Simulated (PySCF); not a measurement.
Isomers of C7H8ClFO, mass 162.025 u with the commonest isotopes. Method used: PBE0/pcSseg-1 in PySCF (dipole) on a GFN2-xTB geometry, gas phase. One conformer each, none proved a minimum here; rigid rotors.

Question: Order these by rotational constant A, largest first.
A. `[CH2:1]=[CH:2]/[C:3]([Cl:4])=[C:5](/[CH2:6][CH3:7])[C:8](=[O:9])[F:10]` with C1–C2–C3–Cl4 16°, C3–C5–C6–C7 -88°, C3–C5–C8–O9 -160°
B. `[CH2:1]=[CH:2]/[C:3]([CH2:4][CH3:5])=[C:6](/[Cl:7])[C:8](=[O:9])[F:10]` with C1–C2–C3–C4 -10°, C2–C3–C4–C5 92°, C3–C6–C8–O9 -5°
C. `[CH:1]#[C:2]/[CH:3]=[C:4](\[CH2:5][O:6][CH3:7])[C@H:8]([F:9])[Cl:10]` with C3–C4–C5–O6 -129°, C4–C5–O6–C7 180°, C3–C4–C8–F9 17°

Answer: B (1463 MHz), A (1407 MHz), C (1092 MHz).

Question: Order these by dipole moment, smallest first.
A. `[CH:1]#[C:2]/[CH:3]=[C:4](\[CH2:5][O:6][CH3:7])[C@H:8]([F:9])[Cl:10]` with C3–C4–C5–O6 -129°, C4–C5–O6–C7 180°, C3–C4–C8–F9 17°
B. `[CH2:1]=[CH:2]/[C:3]([CH2:4][CH3:5])=[C:6](/[Cl:7])[C:8](=[O:9])[F:10]` with C1–C2–C3–C4 -10°, C2–C3–C4–C5 92°, C3–C6–C8–O9 -5°
C. `[CH2:1]=[CH:2]/[C:3]([Cl:4])=[C:5](/[CH2:6][CH3:7])[C:8](=[O:9])[F:10]` with C1–C2–C3–Cl4 16°, C3–C5–C6–C7 -88°, C3–C5–C8–O9 -160°

Answer: C (2.74 D), A (3.12 D), B (4.20 D).

Question: Order these by rotational constant B, smallest first.
A. `[CH2:1]=[CH:2]/[C:3]([CH2:4][CH3:5])=[C:6](/[Cl:7])[C:8](=[O:9])[F:10]` with C1–C2–C3–C4 -10°, C2–C3–C4–C5 92°, C3–C6–C8–O9 -5°
B. `[CH2:1]=[CH:2]/[C:3]([Cl:4])=[C:5](/[CH2:6][CH3:7])[C:8](=[O:9])[F:10]` with C1–C2–C3–Cl4 16°, C3–C5–C6–C7 -88°, C3–C5–C8–O9 -160°
C. `[CH:1]#[C:2]/[CH:3]=[C:4](\[CH2:5][O:6][CH3:7])[C@H:8]([F:9])[Cl:10]` with C3–C4–C5–O6 -129°, C4–C5–O6–C7 180°, C3–C4–C8–F9 17°

Answer: C (850.9 MHz), A (942.6 MHz), B (964.6 MHz).

```tsv
SMILES	point group	Ia (u·Å²)	Ib (u·Å²)	Ic (u·Å²)	κ	μa (D)	μb (D)	μc (D)
C=C/C(Cl)=C(/CC)C(=O)F	C1	359.26	523.92	817.27	-0.12	2.68	0.54	0.21
C=C/C(CC)=C(/Cl)C(=O)F	C1	345.46	536.17	833.19	-0.22	4.04	1.11	0.38
C#C/C=C(\COC)[C@H](F)Cl	C1	462.62	593.93	892.32	0.08	2.44	1.84	0.67
```

Cost: 3 timed runs behind this (PBE0/pcSseg-1 NMR shielding; inputs of 18 atoms) needed 58 s to 2 min of wall time each, on one thread of Arm Neoverse N1 or Arm Neoverse V1 (where recorded). Some hosts were shared with other jobs, which can slow a run.
